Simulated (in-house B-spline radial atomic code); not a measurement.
Orbital energies and mean radii along the 50-electron series, configuration [Kr] 4d10 4f4. The effective charge is n√(-2ε), a non-relativistic measure. Computed with an all-electron radial atomic-structure program (B-spline basis): non-relativistic Hartree-Fock, average of the configuration, point nuclei.

For ions that NIST doesn't list, the configuration is carried over from the isoelectronic series.

This level leaves out relativity, spin-orbit splitting included, which matters for heavy ions.

```csv
ion,Z,energy of 3s (Eh),mean radius of 3s (bohr),energy of 3d (Eh),mean radius of 3d (bohr),energy of 4s (Eh),mean radius of 4s (bohr),effective charge of 3s
Fm50+,100,-289.36,0.15441,-255.95,0.1262,-129.93,0.30837,72.169
Md51+,101,-297.42,0.15268,-263.58,0.1247,-134.07,0.30443,73.168
No52+,102,-305.59,0.15099,-271.32,0.12324,-138.27,0.30059,74.166
Lr53+,103,-313.87,0.14933,-279.17,0.12182,-142.53,0.29684,75.165
Rf54+,104,-322.27,0.14771,-287.13,0.12042,-146.86,0.29319,76.163
Db55+,105,-330.78,0.14613,-295.21,0.11906,-151.24,0.28963,77.162
Sg56+,106,-339.39,0.14458,-303.4,0.11773,-155.7,0.28615,78.161
Bh57+,107,-348.13,0.14306,-311.7,0.11642,-160.21,0.28276,79.16
Hs58+,108,-356.97,0.14157,-320.11,0.11515,-164.79,0.27944,80.159
Mt59+,109,-365.92,0.14011,-328.63,0.1139,-169.43,0.27621,81.158
Ds60+,110,-374.99,0.13868,-337.27,0.11268,-174.13,0.27304,82.157
Rg61+,111,-384.16,0.13728,-346.01,0.11149,-178.89,0.26995,83.156
Cn62+,112,-393.45,0.13591,-354.87,0.11032,-183.72,0.26693,84.156
Fl64+,114,-412.37,0.13325,-372.92,0.10805,-193.57,0.26109,86.155
Mc65+,115,-421.99,0.13195,-382.11,0.10695,-198.58,0.25826,87.154
Lv66+,116,-431.73,0.13068,-391.41,0.10588,-203.66,0.2555,88.154
Ts67+,117,-441.57,0.12944,-400.83,0.10482,-208.8,0.25279,89.153
Og68+,118,-451.53,0.12822,-410.35,0.10379,-214.01,0.25014,90.153
```

(1) How does the screening of 3s change?

## Answers

(1) Z less the effective charge goes from 27.83 at Z = 100 to 27.85 at Z = 118.

Time and hardware: 18 timed runs behind this took 0.05 to 0.17 s of wall time each (median 0.08 s), on one thread (processor not recorded).
